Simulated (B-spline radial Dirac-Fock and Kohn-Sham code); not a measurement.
**Scattering functions of Db⁹⁰⁺**

System: dubnium as Db⁹⁰⁺, [Ne] 3s2 3p3 (predicted ground configuration).

The run's input, task.json:

```json
{"items": [{
  "Z": 105,
  "q": 90,
  "cfg": [[1, 0, 2], [2, 0, 2], [2, 1, 6], [3, 0, 2], [3, 1, 3]],
  "A": 268,
  "rrms": 5.9599,
  "do": ["scatter"],
  "s": [0.0, 0.05, 0.1, 0.15, 0.2, 0.25, 0.3, 0.35, 0.4, 0.45, 0.5, 0.6, 0.7, 0.8, 0.9, 1.0, 1.1, 1.2, 1.4, 1.6, 1.8, 2.0, 2.5, 3.0, 3.5, 4.0, 5.0, 6.0],
  "pz": [0, 0.1, 0.14, 0.19, 0.26, 0.35, 0.49, 0.67, 0.92, 1.3, 1.7, 2.4, 3.3, 4.5, 6.1, 8.4, 12.0, 16.0, 22.0, 30.0, 41.0],
  "hv_scatter": [1000, 2000, 5000, 10000, 17479.3, 50000, 200000, 500000]
}]}
```

Launch: `python xray_run.py task.json out`

Model: relativistic Hartree-Fock (Dirac-Fock) wave functions, averaged over the configuration. Program: a radial B-spline solver. f₀ is the Fourier transform of the spherical electron density, S the Waller-Hartree incoherent function, and s = sin θ/λ.

```tsv
s (Å⁻¹)	f₀	S
0	15.000	0.000
0.05	14.998	0.002
0.1	14.993	0.009
0.15	14.984	0.020
0.2	14.972	0.036
0.25	14.956	0.056
0.3	14.936	0.081
0.35	14.913	0.110
0.4	14.887	0.143
0.45	14.857	0.180
0.5	14.824	0.222
0.6	14.748	0.317
0.7	14.659	0.428
0.8	14.558	0.553
0.9	14.444	0.691
1	14.320	0.842
1.1	14.184	1.004
1.2	14.039	1.176
1.4	13.720	1.546
1.6	13.370	1.941
1.8	12.994	2.353
2	12.598	2.772
2.5	11.564	3.808
3	10.531	4.766
3.5	9.564	5.611
4	8.701	6.342
5	7.325	7.526
6	6.340	8.469
```

f₀ starts at the number of electrons, 15, and has fallen to half at s ≈ 4.87 Å⁻¹. The sum of ⟨r²⟩ over the electrons is 0.09641 bohr².

Values without a named source are computed, but for edge energies of neutral atoms, which are taken from tables.
